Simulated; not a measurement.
Question: Species: Pa7+. Configuration: [Hg] 6p4. Method: scalar-relativistic Kohn-Sham, BLYP, spin-polarised, spherical densities, finite nucleus; open shells are filled with parallel spins first (spin-orbit coupling, left out, can overturn this in heavy ions); Fermi nuclear charge, rms radius 5.6995 fm; computed with a radial shooting solver on a logarithmic mesh with Libxc functionals. Some entries of the table are withheld. Estimate them.

orbital,occ.,eigenvalue (eV),<1/r> (bohr^-1),r(max) (bohr)
1s up,1,-112985.5,120.2,0.008290
1s down,1,-112985.3,120.2,0.008290
2s up,1,-21111.29,28.33,0.04913
2s down,1,-21111.24,28.33,0.04913
2p up,3,-17631.50,23.82,0.04184
2p down,3,-17631.41,23.82,0.04184
3s up,1,-5375.652,10.46,0.1390
3s down,1,-5375.587,10.46,0.1390
3p up,3,-4406.332,9.182,0.1414
3p down,3,-4406.259,9.182,0.1414
3d up,5,-3547.940,8.530,0.1155
3d down,5,-3547.870,8.530,0.1155
4s up,1,-1424.343,4.560,0.3096
4s down,1,-1424.235,4.560,0.3096
4p up,3,-1107.303,4.024,0.3303
4p down,3,-1107.190,4.024,0.3303
4d up,5,-782.4309,3.634,0.3336
4d down,5,-782.3074,3.635,0.3336
4f up,7,-436.3686,3.289,0.2906
4f down,7,-436.2397,3.289,0.2906
5s up,1,-380.6315,2.051,0.6456
5s down,1,-380.3575,2.050,0.6457
5p up,3,-282.7413,1.775,0.7163
5p down,3,-282.4673,1.776,0.7165
5d up,5,-177.8502,1.478,0.8108
5d down,5,-177.4303,1.481,0.8105
6s up,1,-124.0879,0.9307,1.345
6s down,1,-122.3980,0.9361,1.338
6p up,3,-96.6933,0.7912,1.552
6p down,1,-94.8069,0.7912,1.548
5f up,0,-81.7971,(1),1.045
5f down,0,-80.6956,(2),1.036
7s up,0,-58.8379,0.4948,2.624
7s down,0,-58.1937,0.4880,2.645

Answer: 
(1) 5f up <1/r> (bohr^-1): 1.027
(2) 5f down <1/r> (bohr^-1): 1.038

Time and hardware: the calculation behind this took 0.3 s of wall time on one thread (processor not recorded).
